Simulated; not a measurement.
A set of 12 reactions (group exchange), with CCSD(T)/CBS values in kJ/mol:

```csv
reaction,ΔE
`C[Se][AlH][BH]S` + `C[SiH2]F` → `C[SiH](F)BS` + `C[Se][AlH2]`,3.1
`O=C[SeH]` + `[NH2][GaH2]` → `[NH2][GaH][SeH]` + `C=O`,-111.0
`C=C=[N][AlH2]` + `CBCO` → `OC[BH][AlH2]` + `C=C=NC`,227.2
`FB([SiH3])Br` + `CBr` → `FB(Br)Br` + `C[SiH3]`,-141.2
`[SeH]C1BO1` + `OCF` → `OC(F)[SeH]` + `B1CO1`,7.6
`CB[SiH2]Cl` + `COC` → `CBCOC` + `[SiH3]Cl`,-26.7
`C=[CH][Al]([Cl])[Cl]` + `C=CC` → `C=C[CH2][Al]([Cl])[Cl]` + `C=C`,10.5
`CCCBN` + `[SiH3][SiH3]` → `NB[SiH2][SiH3]` + `CCC`,1.9
`O[Si](O)(F)Cl` + `O=CC[SiH3]` → `O[Si](F)([SiH3])Cl` + `O=CCO`,195.8
`CSB1O[SiH]1N` + `C=S` → `N[SiH]1BO1` + `CSC=S`,72.5
`OCC=S` + `CCO` → `CC(O)CO` + `C=S`,6.2
`C=C=[N][AlH2]` + `C/C=C(\C)Br` → `C/C=[C](\[AlH2])Br` + `C=C=NC`,139.9
```

Isolated molecules relaxed with PBE0-D4/def2-TZVP; ΔE leaves out vibrations. CCSD(T)/CBS adds triple-zeta CCSD(T) − MP2 to the extrapolated MP2 energy (def2 sets, frozen cores). This one scheme is used for every species. Double bonds are as drawn, so ΔE can hold a change between cis and trans. DFT in def2-TZVPP. For Br, Ga, Se outer-core shells are correlated without core-valence functions, which leaves a few kJ/mol of doubt a bond. Scalar relativity is left out up to krypton. Each species was taken in one conformer, which may not be the lowest.

Give the mean, mean absolute and largest difference (level minus CCSD(T)/CBS, kJ/mol) for: PBE-D4, PBE0-D4, ωB97X-V, ωB97M-V, B2PLYP, PBE, r2SCAN, HF/def2-TZVPP, MP2/def2-TZVPP, SCS-MP2/def2-TZVPP, CCSD(T)/def2-TZVPP, SCS-MP2/def2-QZVPP, MP2/CBS(def2), CCSD/CBS(def2). (An estimate is asked.)

Computed: 
| level | mean | mean absolute | largest |
| --- | --- | --- | --- |
| PBE-D4 | -2.0 | 12.2 | -34.6 |
| PBE0-D4 | -1.4 | 6.9 | -21.5 |
| ωB97X-V | -0.9 | 3.4 | -12.0 |
| ωB97M-V | 0.1 | 3.4 | 6.9 |
| B2PLYP | 1.9 | 4.1 | 10.1 |
| PBE | -1.6 | 12.3 | -35.1 |
| r2SCAN | 0.6 | 7.8 | 21.0 |
| HF/def2-TZVPP | 3.3 | 7.1 | 20.4 |
| MP2/def2-TZVPP | 2.2 | 5.5 | 13.4 |
| SCS-MP2/def2-TZVPP | 1.9 | 3.3 | 8.4 |
| CCSD(T)/def2-TZVPP | 0.7 | 1.2 | 4.5 |
| SCS-MP2/def2-QZVPP | 1.7 | 3.4 | 9.2 |
| MP2/CBS(def2) | 1.5 | 6.2 | 14.9 |
| CCSD/CBS(def2) | 0.4 | 1.7 | -5.1 |

The largest T1 diagnostic in the set is 0.016, for `C=S` (customary mark 0.02).

CCSD(T)/CBS is a level of theory with its own doubt, and the functionals carry their triple-zeta basis error, so these figures describe this set and don't rank the functionals.

Wall times of runs on species here (4 to 15 atoms): PBE-D4/def2-TZVPP single point (45 runs), 0.4 to 9 s each on 2 to 4 threads; wB97X-V/def2-TZVPP single point (45 runs), 0.95 to 28 s each on 2 to 4 threads; wB97M-V/def2-TZVPP single point (45 runs), 1.2 to 36 s each on 2 to 4 threads; CCSD(T)/def2-QZVPP single point (7 runs), 7 to 34 s each on 2 to 4 threads, plus one NVIDIA H100 GPU for 3 of the runs; PBE0-D4/def2-TZVP relaxation (45 runs), 2.3 s to 2 min each on 2 to 4 threads, plus one NVIDIA H100 GPU for one of the runs; PBE0-D4/def2-TZVP vibrational analysis (38 runs), 4 s to 5.5 min each on 2 to 4 threads. They ran on various AMD EPYC, Arm Neoverse and Intel Xeon processors (where recorded). Some hosts and some GPUs were shared, so the times are rough. The program was a development build.
